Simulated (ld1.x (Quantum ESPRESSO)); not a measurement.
## LDA (PZ) ultrasoft dataset for Li (Z = 3), scalar-relativistic all-electron reference.

The input file (ld1.x (Quantum ESPRESSO) 7.5):

```
&input
   title='Li', zed=3., rel=1, dft='PZ', iswitch=3,
   config='[He] 2s1 2p0 3d-2',
   nld=3, rlderiv=4.70, eminld=-6.0, emaxld=5.0, deld=0.02
 /
 &inputp
   pseudotype=3, tm=.true., lloc=-1, rcloc=2.85,
   nlcc=.false.,
   which_augfun='PSQ', rmatch_augfun=0.85,
   file_pseudopw='Li.UPF', file_wfcaegen='ae.wfc', file_wfcncgen='nc.wfc', file_beta='beta', file_chi='chi', file_wfcusgen='us.wfc'
 /
6
1S  1  0   2.00   0.00  1.20  1.30  0.0
2S  2  0   1.00   0.00  1.20  1.30  0.0
2P  2  1   0.00   0.00  3.65  4.35  0.0
2P  2  1   0.00   0.70  3.65  4.35  0.0
3D  3  2  -2.00   0.05  3.25  3.90  0.0
3D  3  2  -2.00   2.80  3.25  3.90  0.0
 &test
   configts(1)='1s2 2s1 2p0'
 /
```

Command:

```bash
ld1.x < Li.in > Li.out
```

Output (shortened: banner, matrices, multipoles, cross overlaps and the repeated all-electron block are left out):

```
Program LD1 v.7.5
     --------------------------- All-electron run ----------------------------

     Li
     scalar relativistic calculation

     atomic number is  3.00
     dft =PZ   lsd =0 sic =0 latt =0  beta=0.20 tr2=1.0E-14
     Exchange-correlation= PZ
                           (   1   1   0   0   0   0   0)
     mesh =1017 r(mesh) =  99.62247 a.u. xmin = -7.00 dx = 0.01250
     1 Ry =  13.60569312 eV, c = 137.03599908

     n l     nl                  e(Ry)          e(Ha)          e(eV)
     1 0     1S 1( 2.00)        -3.7559        -1.8779       -51.1013
     2 0     2S 1( 1.00)        -0.2114        -0.1057        -2.8768
     2 1     2P 1( 0.00)        -0.0829        -0.0415        -1.1282

     final scf error:  4.7E-15 reached in  14 iterations

     Etot =     -14.669720 Ry,      -7.334860 Ha,    -199.591708 eV

     Ekin =      14.477654 Ry,       7.238827 Ha,     196.978513 eV
     Encl =     -33.827029 Ry,     -16.913514 Ha,    -460.240172 eV
     Eh   =       7.982512 Ry,       3.991256 Ha,     108.607605 eV
     Exc  =      -3.302857 Ry,      -1.651428 Ha,     -44.937653 eV

     normalization and overlap integrals

     s(1S/1S) =  1.000000  <r> =   0.5887  <r2> =    0.4765  r(max) =   0.3638
     s(2S/2S) =  1.000000  <r> =   3.9312  <r2> =   18.4427  r(max) =   3.1233
     s(2P/2P) =  1.000000  <r> =   5.0086  <r2> =   30.9523  r(max) =   3.9114

     ------------------------ End of All-electron run ------------------------

     --------------------- Generating US pseudopotential ---------------------

      Generating local potential from pseudized AE potential:
      Matching radius rcloc =   2.8500

      Local pseudo, rcloc= 2.862 Estimated cut-off energy=     2.79 Ry
      Wfc-us  1S rcutus= 1.286  Estimated cut-off energy=    31.42 Ry
      Wfc-us  2S rcutus= 1.286  Estimated cut-off energy=    68.48 Ry
      Wfc-us  2P rcutus= 4.377  Estimated cut-off energy=     3.95 Ry
      Wfc-us  2P rcutus= 4.377  Estimated cut-off energy=     8.52 Ry
      Wfc-us  3D rcutus= 3.863  Estimated cut-off energy=     6.89 Ry
      Wfc-us  3D rcutus= 3.863  Estimated cut-off energy=     7.27 Ry

     Q pseudized with Bessel functions
     Expected ecutrho=     517.3911 due to l1=  2   l2=  2

     ------------------- End of pseudopotential generation -------------------

     Computing logarithmic derivative in   4.68871
     Computing logarithmic derivative in   4.68871
     Computing the partial wave expansion
     R is outside the sphere for l=    0 j= 0.00
     R is outside the sphere for l=    0 j= 0.00
     R is outside the sphere for l=    1 j= 0.00
     R is outside the sphere for l=    1 j= 0.00
     R is outside the sphere for l=    2 j= 0.00
     R is outside the sphere for l=    2 j= 0.00

     ---------------------- Testing the pseudopotential ----------------------

     Li
     scalar relativistic calculation

     atomic number is  3.00   valence charge is  3.00
     dft =PZ   lsd =0 sic =0 latt =0  beta=0.20 tr2=1.0E-14
     mesh =1017 r(mesh) =  99.62247 xmin = -7.00 dx = 0.01250

     n l     nl             e AE (Ry)        e PS (Ry)    De AE-PS (Ry)
     1 0     1S   1( 2.00)       -3.75588       -3.75587       -0.00001
     2 0     2S   1( 1.00)       -0.21144       -0.21144       -0.00000
     2 1     2P   1( 0.00)       -0.08292       -0.08290       -0.00002

     eps = 1.0E-16  iter =  4

     Etot =     -14.669720 Ry,      -7.334860 Ha,    -199.591708 eV
     Etotps =   -14.469359 Ry,      -7.234680 Ha,    -196.865660 eV

     Ekin =       4.480420 Ry,       2.240210 Ha,      60.959220 eV
     Encl =     -14.369800 Ry,      -7.184900 Ha,    -195.511086 eV
     Ehrt =       7.741835 Ry,       3.870917 Ha,     105.333025 eV
     Ecxc =      -3.179564 Ry,      -1.589782 Ha,     -43.260178 eV
     Epseu=      -9.142250 Ry,      -4.571125 Ha,    -124.386641 eV

     ---------------------- End of pseudopotential test ----------------------
```

Generation and configuration tests took about 0.7 s on one core of a shared server CPU.

Transferability test of the new file with ld1.x, input:

```
&input
   title='Li', zed=3., rel=1, dft='PZ', iswitch=2,
   config='[He] 2s1 2p0 3d-2'
 /
 &test
   file_pseudo='Li.UPF', nconf=7,
   configts(1)='1s2 2s1 2p0',
   configts(2)='1s2 2s0 2p0',
   configts(3)='1s2 2s0.5 2p0',
   configts(4)='1s2 2s0 2p1',
   configts(5)='1s1 2s1 2p0',
   configts(6)='1s2 2s1 2p0', lsdts(6)=1,
   configts(7)='1s2 2s0.5 2p0', lsdts(7)=1
 /
```

```bash
ld1.x < Li.test.in > Li.test.out
```

Pseudopotential blocks of its output, shortened (energy terms left out; the distinct warnings before each block abridged to one line each):

```
     ---------------------- Testing the pseudopotential ----------------------

     n l     nl             e AE (Ry)        e PS (Ry)    De AE-PS (Ry)
     1 0     1S   1( 2.00)       -3.75588       -3.75587       -0.00001
     2 0     2S   1( 1.00)       -0.21144       -0.21144       -0.00000
     2 1     2P   1( 0.00)       -0.08292       -0.08290       -0.00002

     eps = 1.0E-16  iter =  4

     Etot =     -14.669720 Ry,      -7.334860 Ha,    -199.591708 eV
     Etotps =   -14.469359 Ry,      -7.234680 Ha,    -196.865660 eV

     ---------------------- End of pseudopotential test ----------------------

          BEWARE! Errors in PS-KS equations
     Warning: n=1, l=0 expected 0 nodes, found 1
     Warning: n=2, l=0 expected 1 nodes, found 2
     Warning: n=2, l=1 expected 0 nodes, found 2
     ---------------------- Testing the pseudopotential ----------------------

     n l     nl             e AE (Ry)        e PS (Ry)    De AE-PS (Ry)
     1 0     1S   1( 2.00)       -4.37964       -4.38467        0.00503  !
     2 0     2S   1( 0.00)       -0.47992       -0.47992        0.00000
     2 1     2P   1( 0.00)       -0.33591       -0.33591        0.00000

     eps = 2.9E-19  iter = 12

     Etot =     -14.284634 Ry,      -7.142317 Ha,    -194.352341 eV
     Etotps =    -8.769330 Ry,      -4.384665 Ha,    -119.312815 eV
     dEtot_ae =       0.385086 Ry
     dEtot_ps =       5.700029 Ry,   Delta E=      -5.314943 Ry

     ---------------------- End of pseudopotential test ----------------------
```

The test run then stopped with an error in chargeps: “negative rho”.
